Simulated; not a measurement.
Computed order of ionisation of iodine. At each step one electron was removed from each of the four highest sub-shells of the ion before, moves of one valence electron (up to charge 6) and the configuration listed by NIST were tried, and the lowest configuration was kept. Method: scalar-relativistic Kohn-Sham, PBEsol, spin-polarised, spherical densities, finite nucleus; Fermi nuclear charge, rms radius of each element as measured or else 0.836 A^(1/3) + 0.57 fm; computed with a radial shooting solver on a logarithmic mesh with Libxc functionals. Open shells are filled with parallel spins first.

species  lowest configuration found  NIST configuration  margin to the next tried (eV)  IE (eV)  NIST IE (eV)       kind
I                 [Kr] 4d10 5s2 5p5                same                         10.396   10.584        10.451       exp.
I+                [Kr] 4d10 5s2 5p4                same                         10.989   18.657        19.131       exp.
I2+               [Kr] 4d10 5s2 5p3                same                         11.669   30.308         29.57       exp.
I3+               [Kr] 4d10 5s2 5p2                same                          9.275   40.212         40.36       exp.
I4+               [Kr] 4d10 5s2 5p1                same                         10.577   50.389         51.52       exp.
I5+                   [Kr] 4d10 5s2                same                         12.205   74.923          74.4  semi-emp.
I6+                   [Kr] 4d10 5s1                same                         14.355   88.489          87.6  semi-emp.
I7+                       [Kr] 4d10                same                         46.096   151.08         150.8       exp.
I8+                        [Kr] 4d9                same                         79.076   174.32           171     theory
I9+                        [Kr] 4d8                same                         80.021   198.28           197     theory
I10+                       [Kr] 4d7                same                         80.941   222.90           221     theory
I11+                       [Kr] 4d6                same                         81.833   248.10           247     theory
I12+                       [Kr] 4d5                same                         82.692   281.22           279     theory
I13+                       [Kr] 4d4                same                         76.082   308.49           307     theory

Reference values: NIST Atomic Spectra Database (exp. = measured, semi-emp. = semi-empirical, theory = theoretical value adopted there). Open shells are spherical and high-spin; term and fine-structure splittings are not resolved. Spin-orbit splitting is averaged out at the scalar-relativistic level.

Time and hardware: 15 timed runs behind this took 0.25 to 4.6 s of wall time each (median 0.26 s), on one thread (processor not recorded).
